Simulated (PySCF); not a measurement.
Unrelated species, one level of theory. Theory: PySCF, TDDFT PBE0/def2-SVPD, vertical, gas phase, core orbitals frozen in the response. Geometries: GFN2-xTB; one conformer of each isolated species. Triplets are in the Tamm–Dancoff approximation.

Question: Rank by computed lowest singlet excitation energy, highest first.
A. `N#CCc1ccccc1`
B. `C1CCCN1[SiH2][SiH3]`
C. `CC(CC#N)C`
D. `C=Cc1pccn1C=C`
E. `[SiH3]C[Si@@H]1CCCN1`
F. `c1c(nccc1)C#CC`

Answer: C (7.88 eV), E (5.80 eV), A (5.47 eV), B (4.96 eV), F (4.66 eV), D (3.82 eV).

```csv
SMILES,S1 (eV),α (au),first f ≥ 0.01 (nm),f (S1),LUMO (eV),S1 mainly
CC(C)CC#N,7.88,63.7,136,0.000,0.35,H-1→L+2 (34%)
[SiH3]C[Si@@H]1CCCN1,5.80,106.6,195,0.005,0.46,H→L (87%)
N#CCc1ccccc1,5.47,91.6,203,0.000,-0.72,H→L+1 (53%)
[SiH3][SiH2]N1CCCC1,4.96,109.1,218,0.002,-0.19,H→L (99%)
CC#Cc1ccccn1,4.66,104.3,250,0.002,-1.15,H-1→L (98%)
C=Cc1pccn1C=C,3.82,122.2,325,0.152,-1.57,H→L (96%)
```

H and L stand for HOMO and LUMO.

Mean S1 by what the SMILES shows (count): single bonds only 5.38 eV (2); an aromatic ring 4.65 eV (3).

Run times: 6 timed runs behind this (TDDFT PBE0/def2-SVPD; inputs of 15 to 20 atoms) needed 37 to 62 s of wall time each (median 50 s), on one thread of Arm Neoverse V2 (where recorded). Some hosts were shared, so the times are rough.
